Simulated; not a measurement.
`[CH3][SnH]([OH])[OH]` + `NB(F)Cl` → `[OH][SnH]([OH])[Cl]` + `CB(N)F`  (redistribution)

Program: an electronic-structure code. Geometries: PBE0-D4/def2-TZVP. ΔE: electronic, gas phase. CCSD(T)/CBS is the MP2 limit (def2-TZVPP, def2-QZVPP) plus CCSD(T) − MP2 in def2-TZVPP, frozen cores. Functionals use def2-TZVPP. HSE06 is defined as in plane-wave codes. Elements past krypton have def2 core potentials. For Sn outer-core shells are correlated without core-valence functions, which leaves a few kJ/mol of doubt a bond. Each species was taken in one conformer, which may not be the lowest.

**Question.** Is it downhill or uphill in electronic energy at CCSD(T)/CBS, and by how much? (An estimate is asked.)

**Answer.** The calculation gave: Downhill: ΔE = -6.7 kcal/mol.

**Question.** What do these levels give: HSE06-D4, ωB97X-V, PBE-QIDH, PBE, SCS-MP2/def2-QZVPP, MP2/CBS(def2)? (An estimate is asked.)

**Answer.** The program gave: HSE06-D4 -7.3, ωB97X-V -7.5, PBE-QIDH -6.7, PBE -6.9, SCS-MP2/def2-QZVPP -6.3, MP2/CBS(def2) -6.0 kcal/mol.

**Question.** What do rigid-rotor, harmonic-oscillator terms from PBE0-D4/def2-TZVP frequencies (298.15 K, 1 bar) make of the CCSD(T)/CBS value? (Estimate.)

**Answer.** The program gave: ΔZPE = +0.4 kcal/mol, ΔH = -6.3 kcal/mol, ΔS = -3 J/(mol·K), ΔG = -6.1 kcal/mol.

Largest T1 diagnostic among the species: 0.013.

At CCSD(T), def2-SVP lies +1.0 kcal/mol from the extrapolated value and def2-TZVPP +1.2 kcal/mol. From BLYP to BHLYP (50 % exact exchange), in def2-TZVPP and without D4, ΔE moves by −1.1 kcal/mol. Leaving LDA and LC-ωPBE aside and taking each functional with its dispersion term where it has one, the values, not all of them listed here, spread over 2.2 kcal/mol, from B97M-V to revPBE-D4.

Wall times of runs on species here (6 to 10 atoms): revPBE-D4/def2-TZVPP single point (4 runs), 1.6 to 2 s each; PBE0-D4/def2-TZVPP single point (4 runs), 2.2 to 3.1 s each; CCSD(T)/def2-SVP single point (4 runs), 3.1 to 5.5 s each; wB97X-V/def2-TZVPP single point (4 runs), 6 to 10 s each; PBE0-D4/def2-TZVP relaxation (4 runs), 20 to 83 s each; PBE0-D4/def2-TZVP vibrational analysis (4 runs), 89 s to 1.8 min each. They ran on 2 to 4 threads of AMD EPYC 7R13 (where recorded). Some hosts were shared, and the program was a development build.
